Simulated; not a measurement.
Species: Rh2+. Configuration: [Ar] 3d10 4s2 4p5 4d7 4f1 (not the ground configuration).

Calculated with a radial shooting solver on a logarithmic mesh with Libxc functionals: Dirac Kohn-Sham, SOGGA, spin-unpolarised, spherical densities, finite nucleus; open shells fill j = l - 1/2 first; Fermi nuclear charge, rms radius 4.4945 fm.

Energy parts (eV):
total: -130034.862
kinetic: 135563.272
electron-nucleus: -313549.740
Hartree: 51621.925
exchange-correlation: -3670.318

Orbitals (lengths in bohr, moments of r in powers of bohr; r(90%) holds 90 % of the orbital's charge):
\begin{tabular}{lrrrr}
orbital & occ. & eigenvalue (eV) & r(90%) & small-component weight \\ \hline
1s1/2 & 2 & -23046.52 & 0.0585 & 2.71e-02 \\
2s1/2 & 2 & -3369.284 & 0.219 & 5.62e-03 \\
2p1/2 & 2 & -3122.759 & 0.197 & 5.63e-03 \\
2p3/2 & 4 & -2978.242 & 0.204 & 5.42e-03 \\
3s1/2 & 2 & -629.2774 & 0.576 & 1.55e-03 \\
3p1/2 & 2 & -532.7262 & 0.578 & 1.50e-03 \\
3p3/2 & 4 & -507.8478 & 0.594 & 1.44e-03 \\
3d3/2 & 4 & -336.6741 & 0.585 & 1.33e-03 \\
3d5/2 & 6 & -331.7648 & 0.590 & 1.31e-03 \\
4s1/2 & 2 & -113.9723 & 1.41 & 3.87e-04 \\
4p1/2 & 2 & -84.2313 & 1.53 & 3.37e-04 \\
4p3/2 & 3 & -80.1597 & 1.57 & 3.22e-04 \\
4d3/2 & 4 & -34.9170 & 2.09 & 2.06e-04 \\
4d5/2 & 3 & -34.4123 & 2.11 & 2.03e-04 \\
5s1/2 & 0 & -24.3436 & 3.59 & 7.24e-05 \\
5p1/2 & 0 & -17.8366 & 4.29 & 5.32e-05 \\
5p3/2 & 0 & -17.3383 & 4.40 & 5.09e-05 \\
5d3/2 & 0 & -9.6599 & 6.57 & 2.41e-05 \\
5d5/2 & 0 & -9.6167 & 6.59 & 2.39e-05 \\
4f5/2 & 1 & -6.2621 & 8.01 & 1.12e-05 \\
4f7/2 & 0 & -6.2614 & 8.02 & 1.12e-05 \\
\end{tabular}

The highest occupied level is 4f5/2 at -6.262 eV. The configuration is held as typed, so some empty levels lie below it. The density falls to 0.001 e/bohr^3 at r = 3.93 bohr. Summed over all electrons, <r^2> = 59.82 bohr^2, which gives a Langevin (diamagnetic) susceptibility term of -47.4 x 10^-6 cm^3/mol.

Run time: the calculation behind this took 0.14 s of wall time on one thread (processor not recorded).
